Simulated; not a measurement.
**Ligand exchange through a proton shuttle**

Start structure (Si$_{2}$H$_{9}$O$_{2}$F, closed shell), relaxed at PBE0-D4/def2-TZVP:

Si1  (0.100, 0.532, 0.219)
H2  (-0.319, -0.889, 0.051)
O3  (0.209, 1.186, -1.285)
Si4  (-0.594, 1.949, -2.482)
H5  (1.451, 0.595, 0.817)
H6  (-0.908, 1.278, 1.004)
H7  (0.176, -1.528, 2.567)
F8  (-0.040, -0.637, 2.812)
H9  (0.395, -2.860, 0.963)
O10  (0.559, -2.960, 1.907)
H11  (-1.634, 2.852, -1.921)
H12  (0.377, 2.744, -3.274)
H13  (-1.251, 0.954, -3.372)
H14  (1.481, -3.216, 1.994)
(Å)

The step: Si₂H₆O ([SiH3][O][SiH3]) + H₂O + HF → Si₂H₅OF ([F][SiH2][O][SiH3]) + H₂O + H₂; bonds formed: Si1–F8, H2–H9, H7–O10; bonds broken: Si1–H2, H7–F8, H9–O10. Basis: def2-TZVPP and def2-QZVPP; cores frozen in the correlated methods. Extrapolation: Hartree–Fock as exp(−7.88 √X), correlation as X^−2.97. Energies below are by CCSD(T) at an estimated basis limit (MP2 extrapolated from triple and quadruple zeta, plus CCSD(T) − MP2 in triple zeta).

(1) What are the electronic barrier and the energy of the step, from the start structure to the end structure? (To be estimated.)

The T1 diagnostic stays at or below 0.012.

Answers

(1) Computed: Barrier 29.80 kcal/mol; step energy -26.29 kcal/mol (downhill); reverse barrier, their difference, 56.09 kcal/mol. Barrier and step energy count from the start structure, the reverse barrier from the end structure.

The saddle point: One imaginary mode of 727i cm⁻¹.
| pair | start (Å) | saddle (Å) | end (Å) |
| --- | --- | --- | --- |
| Si1–F8 | 2.85 | 1.81 | 1.61 |
| H2–H9 | 2.29 | 1.01 | 0.75 |
| H7–O10 | 1.62 | 1.03 | 0.96 |
| Si1–H2 | 1.49 | 1.66 | 4.54 |
| H7–F8 | 0.95 | 1.44 | 2.16 |
| H9–O10 | 0.96 | 1.21 | 2.56 |

Zero-point energy (harmonic, PBE0-D4): ZPE is 57.40 kcal/mol at the start and 56.37 kcal/mol at the saddle, so the barrier goes from 29.80 to 28.76 kcal/mol.

Labels in which every atom is bracketed show which atoms are joined, not bond orders.

For scale, one of the runs: CCSD(T)/def2-TZVPP, 303 basis functions, launched by `dft run in.yaml --threads 8 --pin off --events-out ev --progress --plain --max-ram 19148MiB`. The run took 4.7 min on 8 CPU threads of an Intel Xeon (shared host), with 10 GiB of host memory at its peak.
